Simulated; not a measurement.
All-electron atom: Ta II in [Xe] 4f14 5d3 6s1.

Method: scalar-relativistic Kohn-Sham, r2SCAN, spin-polarised, spherical densities, finite nucleus; open shells are filled with parallel spins first (spin-orbit coupling, left out, can overturn this in heavy ions); meta-GGA in the generalised Kohn-Sham scheme; Fermi nuclear charge, rms radius 5.3507 fm; computed with a radial shooting solver on a logarithmic mesh with Libxc functionals.

Energy parts (hartree):
| part | energy |
|---|---|
| total | -15603.7471 |
| kinetic | 17139.6386 |
| electron-nucleus | -38515.2211 |
| Hartree | 6087.3859 |
| exchange-correlation | -315.5505 |

Orbitals (lengths in bohr, moments of r in powers of bohr; r(max) is where P^2 peaks):
| orbital | occ. | eigenvalue (hartree) | r(max) | <r> | <1/r> | <r^4> |
|---|---|---|---|---|---|---|
| 1s up | 1 | -2478.536 | 0.01168 | 0.01867 | 85.40 | 6.214e-07 |
| 1s down | 1 | -2478.537 | 0.01168 | 0.01867 | 85.40 | 6.214e-07 |
| 2s up | 1 | -426.9915 | 0.06683 | 0.07894 | 19.97 | 0.00009391 |
| 2s down | 1 | -426.9850 | 0.06683 | 0.07894 | 19.97 | 0.00009391 |
| 2p up | 3 | -374.1447 | 0.05477 | 0.07057 | 18.15 | 0.00007338 |
| 2p down | 3 | -374.1398 | 0.05477 | 0.07057 | 18.15 | 0.00007338 |
| 3s up | 1 | -98.36729 | 0.1885 | 0.2046 | 7.404 | 0.003453 |
| 3s down | 1 | -98.36754 | 0.1885 | 0.2046 | 7.404 | 0.003453 |
| 3p up | 3 | -82.57341 | 0.1864 | 0.2047 | 6.845 | 0.003709 |
| 3p down | 3 | -82.57317 | 0.1864 | 0.2047 | 6.844 | 0.003709 |
| 3d up | 5 | -64.11001 | 0.1521 | 0.1857 | 6.462 | 0.002882 |
| 3d down | 5 | -64.10702 | 0.1521 | 0.1857 | 6.462 | 0.002882 |
| 4s up | 1 | -20.46162 | 0.4290 | 0.4589 | 3.130 | 0.08194 |
| 4s down | 1 | -20.45750 | 0.4290 | 0.4589 | 3.129 | 0.08196 |
| 4p up | 3 | -15.25764 | 0.4495 | 0.4875 | 2.849 | 0.1091 |
| 4p down | 3 | -15.25409 | 0.4495 | 0.4876 | 2.849 | 0.1091 |
| 4d up | 5 | -8.56154 | 0.4616 | 0.5232 | 2.530 | 0.1635 |
| 4d down | 5 | -8.55694 | 0.4617 | 0.5231 | 2.530 | 0.1631 |
| 4f up | 7 | -1.17793 | 0.4426 | 0.6418 | 1.998 | 0.7155 |
| 4f down | 7 | -1.16517 | 0.4424 | 0.6351 | 2.009 | 0.6487 |
| 5s up | 1 | -3.02540 | 0.9915 | 1.108 | 1.201 | 2.848 |
| 5s down | 1 | -2.97820 | 0.9884 | 1.099 | 1.212 | 2.723 |
| 5p up | 3 | -1.78039 | 1.128 | 1.303 | 1.004 | 5.846 |
| 5p down | 3 | -1.70885 | 1.120 | 1.281 | 1.022 | 5.326 |
| 5d up | 3 | -0.42298 | 1.574 | 2.080 | 0.6260 | 50.10 |
| 5d down | 0 | -0.29202 | 1.508 | 2.065 | 0.6435 | 56.92 |
| 6s up | 1 | -0.46618 | 2.641 | 2.992 | 0.4231 | 150.9 |

The highest occupied level is 5d up at -11.510 eV. The electron density at the nucleus is 1.394e+06 e/bohr^3 (large components only). The density falls to 0.001 e/bohr^3 at r = 4.33 bohr. The spin density at the nucleus is 74.80 e/bohr^3 (1s 0.52, 2s -1.12, 3s 0.66, 4s 1.87, 5s -15.08, 6s 87.95). For comparison, the ionisation energy in NIST's Atomic Spectra Database is 16.2 eV (semi-empirical). In exact Kohn-Sham theory the highest level is minus the ionisation energy, but local and semilocal functionals leave it too shallow, through self-interaction and a potential that decays too fast; potentials with the right tail come closer. Summed over all electrons, <r^2> = 53.01 bohr^2, which gives a Langevin (diamagnetic) susceptibility term of -42 x 10^-6 cm^3/mol.

The run behind this took 0.25 s on one thread (processor not recorded).
